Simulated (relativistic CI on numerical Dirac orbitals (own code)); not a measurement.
**Radial parameters of Lr XLVI**

Calculated at this level of theory: Dirac-Coulomb-Breit CI, separate exchange-only KLI orbitals for each configuration, QED by a radiative potential, unscaled Slater integrals (own radial code, finite nucleus).

Slater integrals F^k, G^k are unscaled and averaged over j, outside the closed core [Ar] 3d10; ζ comes from projecting the Hamiltonian with its Breit term on Σ l·s of the shell.

- 4s²4p⁶4d¹⁰4f¹²: F^2(4f,4f) = 387430, F^4(4f,4f) = 253080, F^6(4f,4f) = 185250, ζ(4f) = 54585 cm⁻¹; <r>(4f) = 0.272, <r^2>(4f) = 0.08455 (bohr units).
- 4s²4p⁶4d⁹4f¹³: ζ(4d) = 269500, F^2(4d,4f) = 346750, F^4(4d,4f) = 225060, G^1(4d,4f) = 357710, G^3(4d,4f) = 245410, G^5(4d,4f) = 179890, ζ(4f) = 54264 cm⁻¹; <r>(4d) = 0.2893, <r^2>(4d) = 0.09593, <r>(4f) = 0.2723, <r^2>(4f) = 0.08474 (bohr units).
- 4s²4p⁶4d¹⁰4f¹¹5s: F^2(4f,4f) = 389830, F^4(4f,4f) = 254750, F^6(4f,4f) = 186510, ζ(4f) = 55348, G^3(4f,5s) = 55060 cm⁻¹; <r>(4f) = 0.2706, <r^2>(4f) = 0.08364, <r>(5s) = 0.4781, <r^2>(5s) = 0.2553 (bohr units).

Averages of the first 10 configurations, taken without configuration mixing, which lowers the lowest level and can move excited configurations by several eV; other configurations of the list can lie among them:

```csv
Configuration,Parity,States,Average energy above the lowest level (eV)
4s²4p⁶4d¹⁰4f¹²,even,91,24.4
4s²4p⁶4d⁹4f¹³,odd,140,492.1
4s²4p⁶4d¹⁰4f¹¹5s,odd,728,379.8
4s²4p⁶4d⁸4f¹⁴,even,45,963.5
4s²4p⁶4d¹⁰4f¹⁰5s²,even,1001,751.0
4s²4p⁶4d¹⁰4f¹¹5p,even,2184,586.9
4s²4p⁵4d¹⁰4f¹³,even,84,1024.2
4s²4p⁶4d¹⁰4f¹⁰5s5p,odd,12012,953.9
4s²4p⁶4d⁹4f¹²5s,even,1820,843.9
4s²4p⁴4d¹⁰4f¹⁴,even,15,2025.0
```

The calculation behind this needed 1.9 s on one thread (processor not recorded).
